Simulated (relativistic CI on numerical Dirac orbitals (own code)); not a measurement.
# What each ingredient does to the levels of Mc⁵⁵⁺

Base calculation: Dirac-Coulomb-Breit CI, separate exchange-only KLI orbitals for each configuration, model QED (radiative potential, 1s self-energy scaled to tabulated hydrogen-like ionisation energies up to Z = 110 and extrapolated), unscaled Slater integrals.

Configurations in the expansion (outside the closed core [Ar] 3d10 4s2): 4p⁶4d¹⁰4f¹⁴, 4p⁶4d¹⁰4f¹³5s, 4p⁶4d¹⁰4f¹²5s², 4p⁶4d¹⁰4f¹³5p, 4p⁶4d¹⁰4f¹²5s5p, 4p⁶4d⁹4f¹⁴5s, 4p⁶4d⁹4f¹³5s², 4p⁶4d¹⁰4f¹³5d, 4p⁶4d¹⁰4f¹²5s5d, 4p⁶4d¹⁰4f¹²5p², 4p⁶4d⁹4f¹³5s5p, 4p⁶4d⁹4f¹⁴5p, 4p⁶4d¹⁰4f¹³5f, 4p⁶4d¹⁰4f¹²5p5d, 4p⁶4d⁸4f¹⁴5s², 4p⁶4d¹⁰4f¹³6s, 4p⁶4d¹⁰4f¹³5g, 4p⁶4d⁹4f¹³5s5d, 4p⁶4d⁹4f¹³5p², 4p⁵4d¹⁰4f¹³5s², 4p⁶4d¹⁰4f¹²5d², 4p⁶4d⁹4f¹⁴5d, 4p⁶4d¹⁰4f¹³6p, 4p⁶4d⁸4f¹⁴5s5p, 4p⁵4d¹⁰4f¹⁴5s, 4p⁶4d⁹4f¹³5p5d, 4p⁶4d¹⁰4f¹³6d, 4p⁵4d¹⁰4f¹³5s5p, 4p⁶4d⁹4f¹⁴5f, 4p⁶4d⁸4f¹⁴5s5d, 4p⁶4d¹⁰4f¹³6f, 4p⁶4d⁸4f¹⁴5p², 4p⁵4d⁹4f¹⁴5s², 4p⁶4d⁹4f¹³5d², 4p⁶4d⁹4f¹⁴6s, 4p⁶4d¹⁰4f¹³7s. Levels of other configurations are missing.

The lowest level and the first level of each name with at least 55 % of one term (blank where a level has no safe partner in the second run):

| Level | Base (eV) | Shift (eV) |
| --- | --- | --- |
| 4p⁶4d¹⁰4f¹⁴ ¹S0 | 0.000 | 0.000 |
| 4p⁶4d¹⁰4f¹³5s ³F°4 | 432.100 | +0.056 |
| 4p⁶4d¹⁰4f¹³5s ³F°2 | 476.100 | +0.055 |
| 4p⁶4d¹⁰4f¹³5p ³D3 | 552.967 | +0.286 |
| 4p⁶4d¹⁰4f¹³5p ³G3 | 597.063 | +0.218 |
| 4p⁶4d¹⁰4f¹²5s² ³H6 | 877.336 | +0.756 |
| 4p⁶4d¹⁰4f¹²5s² ³F4 | 879.455 | +0.571 |
| 4p⁶4d¹⁰4f¹³5p ³G5 | 894.114 | +0.111 |
| 4p⁶4d¹⁰4f¹³5p ³F4 | 898.949 | -0.379 |
| 4p⁶4d¹⁰4f¹²5s² ³H5 | 920.298 | +0.866 |
| 4p⁶4d¹⁰4f¹²5s² ³F3 | 923.950 | +0.560 |
| 4p⁶4d¹⁰4f¹²5s² ³P2 | 931.574 | -0.156 |
| 4p⁶4d¹⁰4f¹²5s² ¹I6 | 932.968 | -0.473 |
| 4p⁶4d¹⁰4f¹³5p ³D1 | 935.637 | +0.427 |

At this charge energies of transitions that change n are usually good to better than 1 %, and those within a shell (Δn = 0) to a few per cent.

(1) One thing was changed in a second run, which moved the levels as shown. Which?
A. configuration mixing switched off
B. Breit term removed
C. valence Slater integrals scaled by 0.9
D. only the first 3 configurations
E. QED terms removed

Results:

(1) C. Valence Slater integrals scaled by 0.9. Scaling acts on the splittings between terms and on the mixing, and leaves the fine structure of pure LS terms nearly alone; in jj coupling it moves the levels of one term differently.

LS names give the leading component of a level, which can be under half, so a name can repeat, a term be missing and a line seem to break the LS rules.

Cost: of two timed runs behind this, the shorter needed 7.5 s of wall time and the longer 7.6 s, on one thread (processor not recorded).
